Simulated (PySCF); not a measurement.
Calculated NMR parameters of COC(=O)c1ccco1

| Property | Result |
| --- | --- |
| Formula | C6H6O3 |
| SMILES | COC(=O)c1ccco1 |
| InChI | InChI=1S/C6H6O3/c1-8-6(7)5-3-2-4-9-5/h2-4H,1H3 |
| Point group of the computed structure | C1 |
| Degrees of unsaturation | 4 |
| Carbon signals | 6 |
| Proton signals | 4 |

Atom-mapped SMILES (the numbers label the heavy atoms): `[CH3:1][O:2][C:3](=[O:4])[c:5]1[cH:6][cH:7][cH:8][o:9]1`. Each H is labelled by its parent atom.

Relativity neglected, fast rotation and ring inversion assumed for equivalent nuclei, one computed conformer, in vacuum. PBE0-D3(BJ)/def2-TZVP structure; B97-2/pcSseg-2 with gauge-including orbitals; PySCF 2.14.

δ = σ(ref) − σ, references computed at the same level: 1H, 13C vs TMS; H2O for 17O.

```tsv
carbon	δC, type	δH (multiplicity)	HMBC from (2–3 bonds)	span of the C tensor (ppm)
C1	54.5, CH3	3.79 (s)	–	75
C3	165.5, C	–	H(C6), H(C1)	142
C5	153.4, C	–	H(C6), H(C8), H(C7)	128
C6	126.5, CH	7.60 (m)	H(C8), H(C7)	193
C7	117.9, CH	6.69 (m)	H(C6), H(C8)	176
C8	151.8, CH	7.58 (m)	H(C6), H(C7)	153
```

Other nuclei:
```tsv
atoms	nucleus	environment	δ (ppm)	σ (ppm)
O4	17O	ester carbonyl oxygen	380.5	-52.8
O9	17O	aromatic ring oxygen	300.2	27.4
O2	17O	ester alkoxy oxygen	172.6	155.0
```

- Carbon types of the structure: 2 × C, 3 × CH, 1 × CH3, which accounts for all hydrogens.
- δC 165.5: ester carbonyl carbon; it is a carbonyl in resonance with an O or N lone pair, the region of acids, esters and amides.
- δC 153.4: substituted aromatic carbon next to the ring oxygen.
- δC 151.8: aromatic CH next to the ring oxygen.
- δC 126.5, 117.9: aromatic CH.
- δH 7.58: hydrogen on an aromatic CH next to the ring oxygen; ring-current deshielding.

Shifts are as computed. Against solution values, carbons near 30 ppm lie about +3 ppm off and those near 130 ppm about +7 ppm. Of 1211 compounds with measured shifts, 218 miss one by over three times the rms of a fit or turn the order of signals round; such compounds aren't used in these exercises. Unscaled 17O shifts of doubly bonded oxygen tend to come out too high, by tens of ppm or more. Experimental scales use liquid or dissolved standards, which lie at an offset from isolated H2O (liquid H2O: subtract about 36 ppm). No couplings were computed; multiplicities are counted from neighbouring protons, with m where these are inequivalent, close in shift, in a saturated or five-membered ring or joined by F or P, and br s for small geminal =CH2 splittings.

The B97-2/pcSseg-2 NMR shielding run behind this (15 atoms in its input) took 2.5 min (wall time) on 2 threads of Intel Xeon at 2.5 GHz, with a peak memory of 2.6 GiB. The host was shared with other jobs, which can slow a run.
